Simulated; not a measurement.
The francium ion Fr+, 86 electrons, occupied as [Rn].

Calculated with a radial shooting solver on a logarithmic mesh with Libxc functionals: scalar-relativistic Kohn-Sham, LDA (Slater exchange, Perdew-Wang correlation), spin-polarised, spherical densities, finite nucleus; Fermi nuclear charge, rms radius 5.6951 fm.

Energy parts (hartree):
part                       energy
total                 -24235.7829
kinetic                27869.6011
electron-nucleus      -60847.1370
Hartree                 9156.9893
exchange-correlation    -415.2364

Orbitals (lengths in bohr, moments of r in powers of bohr):
orbital  occ.  eigenvalue (hartree)      <r>
1s          2             -3720.406  0.01481
2s          2             -680.9002  0.06226
2p          6             -576.1451  0.05720
3s          2             -168.1028   0.1606
3p          6             -138.5653   0.1636
3d         10             -110.5948   0.1484
4s          2             -40.78576   0.3505
4p          6             -31.11057   0.3754
4d         10             -20.60095   0.3916
4f         14              -9.18405   0.3972
5s          2              -8.34400   0.7495
5p          6              -5.47418   0.8473
5d         10              -2.31835    1.035
6s          2              -1.24974    1.757
6p          6              -0.64717    2.234
7s          0              -0.22013    4.563
6d          0              -0.15214    4.058
7p          0              -0.11993    6.310
5f          0              -0.03371    14.89

The highest occupied level is 6p at -17.610 eV. The electron density at the nucleus is 4.439e+06 e/bohr^3 (large components only). Summed over all electrons, <r^2> = 65.28 bohr^2, which gives a Langevin (diamagnetic) susceptibility term of -51.7 x 10^-6 cm^3/mol. The density falls to 0.001 e/bohr^3 at r = 4.20 bohr.

The calculation behind this took 11 s on one thread (processor not recorded).
